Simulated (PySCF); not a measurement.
## Peak assignment

Atoms are numbered as in `[CH3:1][Si@@H:2]1[SiH2:3][NH:4][CH2:5][SiH2:6][Si@@H:7]1[PH2:8]` (H(Xn): hydrogen on atom n). Ha(Si3), Ha(C5), Ha(Si6) are cis to C1 on the ring; Hb(Si3), Hb(C5), Hb(Si6) are trans to C1 on the ring.

All values are calculated (PySCF 2.14.0 with density-fitted response routines): GIAO PBE0/pcSseg-1 shieldings, GFN2-xTB geometry. Relativity neglected, averaged over atoms made equivalent by symmetry, fast rotation or ring inversion, no solvent, single conformer.

Shifts are taken against calculated references (same method and geometry level): TMS for ¹³C and ¹H.

Q: Assign these signals to the numbered atoms. ¹³C{¹H} NMR (computed): δ 31.8, -8.9.

A: 
31.8 → C5, sp3 CH2 bonded to N and Si: pulled downfield by the heteroatom
-8.9 → C1, methyl carbon bonded to Si: an electropositive neighbour leaves it electron-rich and shielded

Q: Assign these signals to the numbered atoms. ¹H NMR (600 MHz, computed): δ 5.16 (m, 1H), 5.06 (m, 1H), 4.21 (m, 1H), 4.01 (m, 1H), 3.87 (m, 1H), 3.53 (m, 1H), 3.32 (m, 1H), 2.31 (m, 1H), 1.05 (m, 2H), 0.25 (d, 3H), -0.78 (br s, 1H).

A: 
| δ (ppm) | atoms | environment | reason |
| --- | --- | --- | --- |
| 5.16 | Hb(Si3) | hydrogen on a silicon bonded to N, Si, in a 6-membered ring | – |
| 5.06 | Ha(Si3) | hydrogen on a silicon bonded to N, Si, in a 6-membered ring | – |
| 4.21 | H(Si7) | hydrogen on a silicon bonded to P, 2 Si, in a 6-membered ring | – |
| 4.01 | Hb(Si6) | hydrogen on a silicon bonded to C, Si, in a 6-membered ring | – |
| 3.87 | H(Si2) | hydrogen on a silicon bonded to C, 2 Si, in a 6-membered ring | – |
| 3.53 | Ha(Si6) | hydrogen on a silicon bonded to C, Si, in a 6-membered ring | – |
| 3.32 | Ha(C5) | hydrogen on an sp3 CH2 bonded to N and Si | its carbon carries N, hence the downfield position |
| 2.31 | Hb(C5) | hydrogen on an sp3 CH2 bonded to N and Si | – |
| 1.05 | H(P8) | hydrogen on a phosphorus bonded to Si | – |
| 0.25 | H(C1) | hydrogen on a methyl carbon bonded to Si | an electropositive neighbour shields it, as in TMS itself |
| -0.78 | H(N4) | hydrogen on a nitrogen bonded to C, Si, in a 6-membered ring | labile proton, position sensitive to the medium |

Hb(Si3) and Ha(Si3) lie closer than the usual error of such a calculation, so a measured spectrum could show them in the other order.

OH/NH shifts are gas-phase values; hydrogen bonding in solution moves them, usually downfield. Splittings by ³¹P in the carbon and heteronuclear signals aren't shown, as no couplings were computed. Shifts are as computed. Against solution values, carbons near 30 ppm lie about +3 ppm off and those near 130 ppm about +5 ppm. Of 1309 compounds with measured shifts, 239 miss one by over three times the rms of a fit or turn the order of signals round; such compounds aren't used in these exercises. No couplings were computed; multiplicities are counted from neighbouring protons, with m where these are inequivalent, close in shift, in a saturated or five-membered ring or joined by F or P, and br s for small geminal =CH2 splittings.

Timing: the PBE0/pcSseg-1 NMR shielding run behind this (22 atoms in its input) took 86 s of wall time on one thread of Arm Neoverse V1, with a peak memory of 1.1 GiB. The host was shared with other jobs, which can slow a run.
